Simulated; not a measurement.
Ts, 117 electrons, occupied as [Rn] 5f14 6d9 7s2 7p6 (a chosen configuration; the ground configuration is not known). Calculated with a radial shooting solver on a logarithmic mesh with Libxc functionals: scalar-relativistic Kohn-Sham, BLYP, spin-polarised, spherical densities, point nucleus; open shells are filled with parallel spins first (spin-orbit coupling, left out, can overturn this in heavy ions).

Unscreened Slater integrals over Kohn-Sham orbitals (hartree). They are taken over the spin-up orbitals.

\begin{tabular}{lr}
integral & value \\ \hline
F0(7p,7p) & 0.32948 \\
F2(7p,7p) & 0.17791 \\
F0(7p,7s) & 0.38361 \\
G1(7p,7s) & 0.17584 \\
F0(7p,6d) & 0.40464 \\
F2(7p,6d) & 0.13850 \\
G1(7p,6d) & 0.053083 \\
G3(7p,6d) & 0.044820 \\
F0(7s,7s) & 0.49684 \\
F0(7s,6d) & 0.55811 \\
G2(7s,6d) & 0.18678 \\
F0(6d,6d) & 0.67721 \\
F2(6d,6d) & 0.36628 \\
F4(6d,6d) & 0.24958 \\
\end{tabular}

Derived for the open shells (J is the average intra-shell exchange parameter used in DFT+U). 6d: Racah B = F2/49 - 5 F4/441 = 0.004645 hartree, C = 35 F4/441 = 0.01981 hartree, C/B = 4.26, F4/F2 = 0.681, J = (F2 + F4)/14 = 0.04399 hartree.

The run behind this took 0.41 s on one thread (processor not recorded).
